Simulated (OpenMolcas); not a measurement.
## Computed levels of Rn⁺

* Program: OpenMolcas
* Method: SS-CASPT2, IPEA 0.25 Eh, imaginary shift 0.1 Eh (closed shells correlated: 5d 6s)
* Basis: ANO-RCC-VTZP [8s7p5d3f2g]
* Scalar Hamiltonian: DKH2, point nucleus
* Active space: 5 electrons in 3 orbitals (6p)
* State averaging: 2S+1 = 2 odd, 3 roots
* Spin-orbit coupling: state interaction with AMFI integrals over the reference wave functions, term energies averaged over their components

Spin-free terms above the lowest, with the occupations of the reference:

| Configuration | Term | E (cm⁻¹) | Occupations |
| --- | --- | --- | --- |
| 6s² 6p⁵ | ²P° | 0.0 | 6p 5.00 |

With spin-orbit coupling, above the lowest level:

```json
{"Configuration": "6s² 6p⁵", "Term": "²P°", "J": "3/2", "E (cm⁻¹)": "0.0", "g": "1.334", "Term weight %": "100"}
{"Configuration": "6s² 6p⁵", "Term": "²P°", "J": "1/2", "E (cm⁻¹)": "27048", "g": "0.666", "Term weight %": "100"}
```

Spin-orbit coupling puts the lowest level 9016 cm⁻¹ below the lowest spin-free term.

Spin-orbit splittings of 6p shells tend to come out small when the coupling is added on scalar orbitals. Levels of configurations outside the active space are missing.

The term weight is that of the spin-free term in the level, not the purity of its configuration. ° marks odd parity.

Time and hardware: the OpenMolcas run behind this took 0.82 s on one thread (processor not recorded). The command was `OMP_NUM_THREADS=1 MOLCAS_MEM=2252 MOLCAS_PROJECT=a pymolcas a.inp > a.log`.
